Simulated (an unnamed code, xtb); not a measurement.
CH5ClSi2+: where a starting geometry ends

The starting geometry of this gas-phase doublet has its atoms placed at random.

```xyz
9

C     0.7931   -0.8529    0.7638
Cl   -2.1307    0.0954    0.3551
Si   -0.6806    2.0827    0.4801
Si   -0.1469   -0.4878   -0.7837
H     1.3799   -0.9019   -1.6294
H     1.3438   -1.1484    1.6554
H     1.4281    0.2351    0.4086
H    -1.0910   -1.8696   -1.2170
H     0.4704    1.5407   -0.1871
```

Problem. Guess where an optimisation with r2SCAN-D4/def2-SVP ends from this start.

Solution. It ends as a structure with Cl2 bridging Si3 and Si4, given below by its coordinates. Distances that change by over a tenth: C1–H7 (1.31 → 1.10 Å), Si4–H8 (1.73 → 1.48 Å). Contacts that close: Cl2–Si3 (2.46 → 2.27 Å), Si4–H5 (1.79 → 1.48 Å).

The energy falls by 5.15 eV over 20 steps:

```
step  E − E(last) (eV)
   1             5.154
   3             1.640
   5             0.693
   7             0.132
   9             0.022
  12             0.002
  14             0.001
  16             0.000
  18             0.000
  20             0.000
```

Final geometry (Å):

```xyz
9

C     1.1746   -1.0044    0.7767
Cl   -1.7201    0.3869    0.0015
Si   -1.1676    2.5839    0.1581
Si    0.0240   -0.9897   -0.6340
H     0.4720   -0.2596   -1.8389
H     1.0353   -1.6782    1.6308
H     2.0615   -0.3613    0.8178
H    -0.7859   -2.2064   -0.8523
H     0.2723    2.2222   -0.2141
```

From the same start GFN2-xTB reaches the same bonding as this run.

From so rough a start the end depends on the optimiser's path, so another program may land elsewhere. The end wasn't checked by frequencies. Open shells are spin-unrestricted. Run with the unnamed code, 2.8 min on 2 threads of Intel(R) Xeon(R) 6975P-C (Granite Rapids) (shared host).
